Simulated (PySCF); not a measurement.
## TDDFT excited states: C4H12N2Si2

Compound: C4H12N2Si2.
Atom-mapped SMILES: `[CH3:1]/[N:2]=[CH:3]/[C@@H:4]1[CH2:5][SiH2:6][NH:7][SiH2:8]1` (hydrogens: H9, H10, H11 on C1; H12 on C3; H13 on C4; H14, H15 on C5; H16, H17 on Si6; H18 on N7; H19, H20 on Si8)

Structure used (PBE0-D3(BJ)/def2-SVP), in Å, numbered top down from 1:
```xyz
20
C4H12N2Si2 angstrom
C      3.5693    0.6172    0.2078
N      2.3431   -0.0478    0.5380
C      1.3063    0.2177   -0.1366
C     -0.0275   -0.3844    0.1485
C     -0.8100   -0.8068   -1.1124
Si    -2.6320   -1.0220   -0.6509
N     -2.7073    0.1448    0.6446
Si    -1.1648    0.7906    1.1356
H      3.4886    1.3217   -0.6456
H      3.9374    1.1740    1.0857
H      4.3451   -0.1300   -0.0276
H      1.3330    0.9488   -0.9776
H      0.1375   -1.2504    0.8122
H     -0.7618   -0.0033   -1.8700
H     -0.3708   -1.7032   -1.5799
H     -3.5546   -0.6966   -1.7843
H     -2.9591   -2.4164   -0.2084
H     -3.5765    0.4152    1.0911
H     -0.9573    2.2200    0.7307
H     -0.9326    0.7058    2.6094
```

Computed with TDDFT PBE0/def2-SVPD, vertical, gas phase, core orbitals frozen in the response in PySCF 2.14.0, density-fitted response routines.

List the vertical singlet excitations with oscillator strengths and describe the spectrum.

```
state  E (eV)  λ (nm)  ν̃ (cm⁻¹)       f   main configurations (H = HOMO, L = LUMO)
   S1    5.11   242.7      41200  0.0013                                  H→L (90%)
   S2    6.10   203.2      49210  0.0077     H-1→L+1 (67%), H→L+1 (19%), H-1→L (9%)
   S3    6.29   197.2      50710   0.013                  H-1→L (80%), H-1→L+1 (8%)
   S4    6.49   191.1      52340   0.020                 H→L+1 (69%), H-1→L+1 (18%)
   S5    6.63   187.1      53450   0.034    H→L+2 (46%), H-1→L+2 (35%), H-2→L (12%)
   S6    6.73   184.1      54320   0.136                 H-2→L (48%), H-1→L+2 (38%)
   S7    6.90   179.7      55650   0.024    H-2→L+1 (54%), H→L+2 (18%), H-2→L (10%)
   S8    6.94   178.7      55970   0.101  H-2→L+1 (35%), H→L+2 (29%), H-1→L+2 (11%)
   S9    7.09   175.0      57150  0.0058  H-1→L+3 (51%), H→L+3 (29%), H-1→L+4 (13%)
  S10    7.17   172.9      57840   0.012                   H→L+4 (54%), H→L+3 (22%)
```

Triplets, Tamm–Dancoff:

```
state  E (eV)  λ (nm)  main configurations (H = HOMO, L = LUMO)
   T1    4.30   288.0                                 H→L (88%)
   T2    4.63   267.7                               H-2→L (78%)
   T3    5.78   214.5                H-1→L+1 (72%), H→L+1 (14%)
   T4    6.24   198.7                               H-1→L (73%)
```

The lowest singlet comes at 243 nm (493 kJ/mol) in the ultraviolet; it is very weak; its leading configuration is HOMO→LUMO (90%). The most intense listed level is S6 at 6.73 eV (184 nm, f = 0.136), 1.63 eV above S1. Löwdin shares by element: HOMO nitrogen 52% or more, carbon 26% or more (atoms not listed hold the other 23%); LUMO carbon 38% or more, nitrogen 32% or more, hydrogen 6% or more (atoms not listed hold the other 24%). The oscillator strengths of these states sum to 0.354; summed over the whole spectrum of an exact calculation they would give the number of electrons, 78 (Thomas–Reiche–Kuhn). Orbital energies (eV): HOMO-3 -8.68, HOMO-2 -7.74, HOMO-1 -7.39, HOMO -7.14, LUMO -0.15, LUMO+1 0.13, LUMO+2 0.50. Of the 10 states listed, 7 reach f = 0.01 and none stays under 0.0005. The vertical ionisation energy (ΔSCF) is 8.78 eV, 1.61 eV above S10. The window holds the lowest 10 singlets.

Time: 15 min of wall time; peak memory 1.1 GiB. Hardware: one thread of an Arm Neoverse N1, shared host with 64 logical CPUs at a one-minute load of 62.

One conformer stands for the species.
